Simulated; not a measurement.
Valence configurations of neutral tennessine (all share [Rn]). Method: scalar-relativistic Kohn-Sham, PBE, spin-polarised, spherical densities, finite nucleus; open shells are filled with parallel spins first (spin-orbit coupling, left out, can overturn this in heavy ions); Fermi nuclear charge, rms radius 6.13 fm (estimated from 0.836 A^(1/3) + 0.57 fm); computed with a radial shooting solver on a logarithmic mesh with Libxc functionals. Energies are relative to 5f14 6d10 7s2 7p5; eigenvalues in eV for spin up.

| valence | E (eV) | moment (Bohr magnetons) | e(5f) | e(6d) | e(7p) | e(7s) |
|---|---|---|---|---|---|---|
| 5f14 6d10 7s2 7p5 | 0.000 | 1 | -140.18 | -31.229 | -6.409 | -24.737 |
| 5f14 6d9 7s2 7p6 | 26.221 | 1 | -145.07 | -34.890 | -7.104 | -26.854 |
| 5f13 6d10 7s2 7p6 | 139.74 | 1 | -153.18 | -36.151 | -7.105 | -27.096 |
| 5f14 6d10 7s1.5 7p5.5 | 9.297 | 1 | -141.35 | -32.285 | -6.746 | -25.523 |
| 5f14 6d10 7s1 7p6 | 18.688 | 1 | -142.50 | -33.322 | -7.077 | -26.293 |
| 5f14 6d9.5 7s1.5 7p6 | 22.396 | 1 | -143.78 | -34.103 | -7.090 | -26.572 |

A standard periodic table (an extrapolation for this element) lists [Rn] 5f14 6d10 7s2 7p5 as the ground configuration; this level of theory agrees among the configurations tried. The energies are those of spherical high-spin densities, not of single terms.

Timing: 6 timed runs behind this took 0.38 to 0.4 s of wall time each (median 0.4 s), on one thread (processor not recorded).
